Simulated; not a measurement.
Consider the homolysis of the C–O bond: `CO[Si](O)(O)O` → `[CH3]`• + `[O][Si](O)(O)O`•.

Gas-phase electronic energies from the program, PBE0-D4/def2-TZVP geometries. CCSD(T)/CBS is the MP2 limit (def2-TZVPP, def2-QZVPP) plus CCSD(T) − MP2 in def2-TZVPP, frozen cores. This one scheme is used for every species. Functionals use def2-TZVPP. B3LYP here is the variant with VWN-RPA as its local correlation; programs differ in this. HSE06 is defined as in plane-wave codes. No spin–orbit coupling; open shells (•) take unrestricted orbitals. One conformer a species, not always the lowest.

```json
{"level": "revPBE-D4", "ΔE (kJ/mol)": "392.8"}
{"level": "B3LYP-D4", "ΔE (kJ/mol)": "396.8"}
{"level": "HSE06-D4", "ΔE (kJ/mol)": "406.7"}
{"level": "ωB97X-V", "ΔE (kJ/mol)": "417.8"}
{"level": "r2SCAN", "ΔE (kJ/mol)": "380.8"}
{"level": "HF/def2-SVP", "ΔE (kJ/mol)": "268.1"}
{"level": "SCS-MP2/def2-QZVPP", "ΔE (kJ/mol)": "439.8"}
{"level": "MP2/CBS(def2)", "ΔE (kJ/mol)": "459.5"}
```

(1) What does CCSD(T)/CBS give? (An estimate is asked.)

(2) What do rigid-rotor, harmonic-oscillator terms from PBE0-D4/def2-TZVP frequencies (298.15 K, 1 bar) make of the CCSD(T)/CBS value? (Best estimate.)

Largest T1 diagnostic among the species: 0.015.

Answers

(1) Computed: +424.5 kJ/mol. The listed levels differ from it by -31.7, -27.7, -17.8, -6.7, -43.7, -156.4, 15.3, 35.0 kJ/mol.

(2) Computed: ΔZPE = -27.7 kJ/mol, ΔH = +401.7 kJ/mol, ΔS = 145 J/(mol·K), ΔG = +358.5 kJ/mol. Open shells count their whole term as degenerate. Modes under 50 cm⁻¹ make the entropy rough.

In def2-TZVPP, CCSD(T) changes the Hartree–Fock value by +157.3 kJ/mol (the triples alone add +12.9 kJ/mol) and MP2 changes it by +192.3 kJ/mol; breaking electron pairs costs correlation energy, which Hartree–Fock lacks. The D4 term adds +11.8 kJ/mol with B3LYP and +6.6 kJ/mol with PBE0; it sums over pairs of atoms, weighted by their polarisabilities, and B3LYP, whose exchange is more repulsive, gets the larger term. Leaving LDA and LC-ωPBE aside and taking each functional with its dispersion term where it has one, the values, not all of them listed here, spread over 37.8 kJ/mol, from r2SCAN0-D4 to ωB97M-V. LDA lies +92.4 kJ/mol from PBE without D4, its usual overbinding.

CCSD(T)/CBS has its own doubt, a few kJ/mol and more with outer-core shells, so smaller differences from it don't rank the levels.

Wall times of runs on species here (4 to 12 atoms): HSE06-D4/def2-TZVPP single point, 0.45 s on 2 threads; LC-wPBE/def2-TZVPP single point, 2.8 s on 4 threads; r2SCAN0-D4/def2-TZVPP single point (3 runs), 0.85 to 8 s each on 2 to 4 threads; wB97X-V/def2-TZVPP single point (3 runs), 1.1 to 12 s each on 2 to 4 threads; MP2/def2-QZVPP single point (2 runs), 23 to 27 s each on 4 threads; CCSD(T)/def2-TZVPP single point (3 runs), 1.1 s to 6 min each on 2 to 4 threads. They ran on Arm Neoverse V2 or Intel Xeon 6975P-C (where recorded). Some hosts were shared, and the program was a development build.
